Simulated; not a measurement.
The numbers below are computed, except where a source is named.
All-electron atom: the copper ion Cu4+ in [Ne] 3p6 3d7 4f2 (not the ground configuration). Code: a radial shooting solver on a logarithmic mesh with Libxc functionals. Model: non-relativistic Kohn-Sham, LDA (Slater exchange, VWN5 correlation), spin-polarised, spherical densities, point nucleus; open shells are filled with parallel spins first.

Normalised radial functions P(r) = r R(r), r in bohr:

```
   r/bohr * 3p down, o 4f up (the largest magnitude, 1.28, reaches the edge; | marks zero, & curves that meet)
  0.00229                             &
 0.003006                             &
 0.003977                             &
 0.005221                             &
 0.006908                             &
 0.009067                             &
    0.012                             o*
  0.01575                             o*
  0.02083                             o *
  0.02735                             o  *
  0.03618                             o    *
   0.0475                             o      *
  0.06284                             o         *
  0.08249                             o           *
   0.1091                             o             *
   0.1433                             o             *
   0.1895                             o         *
   0.2488                             o *
   0.3292                   *         o
   0.4321        *                    |o
   0.5717  *                          |o
   0.7504    *                        |  o
   0.9929            *                |    o
    1.303                    *        |      o
    1.724                          *  |         o
    2.263                            *|            o
    2.995                             *            o
    3.931                             *        o
    5.201                             *    o
    6.827                             *o
    9.033                             &
```

3p down: eigenvalue -169.65 eV, 1 radial node at r = 0.261 bohr, <r> = 0.707 bohr, 90 % of the charge inside 1.08 bohr. 4f up: eigenvalue -21.826 eV, 0 radial nodes, <r> = 2.96 bohr, 90 % of the charge inside 4.38 bohr.

Cost: the run behind this needed 0.15 s of wall time on one thread of Arm Neoverse N1. The host was shared with other jobs, which can slow a run.
